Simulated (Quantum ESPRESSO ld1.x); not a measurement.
Species: Cf III. Configuration: [Rn] 5f10.

All-electron calculation, scalar-relativistic Kohn-Sham, Engel-Vosko exchange with Perdew-Wang LDA correlation, spin-unpolarised, spherical densities, point nucleus. Program: ld1.x of Quantum ESPRESSO 7.5.

Energy parts (eV):
total: -896606.4
kinetic: 1089218.4
electron-nucleus: -2300411.7
Hartree: 329136.3
exchange-correlation: -14549.5

Orbitals (lengths in bohr, moments of r in powers of bohr; r(max) is where P^2 peaks):
orbital  occ.  eigenvalue (eV)  r(max)   <1/r>
1s          2          -135859  0.0072   139.1
2s          2         -26049.4   0.044   32.77
2p          6         -21075.6   0.038   26.20
3s          2         -6718.12   0.124   11.98
3p          6         -5359.29   0.129   10.16
3d         10         -4305.86   0.105   9.354
4s          2         -1783.79   0.276   5.244
4p          6         -1341.71   0.298   4.521
4d         10         -940.346   0.301   4.081
4f         14         -529.306   0.259   3.742
5s          2         -416.579   0.562   2.409
5p          6         -276.492   0.628   2.051
5d         10         -140.861   0.703   1.719
6s          2         -70.6172    1.19   1.018
6p          6         -38.3728    1.44  0.7835
5f         10         -18.4175   0.872   1.141

The highest occupied level is 5f at -18.418 eV. For comparison, the ionisation energy in NIST's Atomic Spectra Database is 22.4 eV (semi-empirical). In exact Kohn-Sham theory the highest level is minus the ionisation energy, but local and semilocal functionals leave it too shallow, through self-interaction and a potential that decays too fast; potentials with the right tail come closer.

Beside tabulated values, note that spin-unpolarised runs miss the spin-polarisation part of the exchange energy of open shells, and scalar-relativistic runs lack spin-orbit coupling.

Cost: the calculation behind this took 1.6 s of wall time on one thread (processor not recorded).
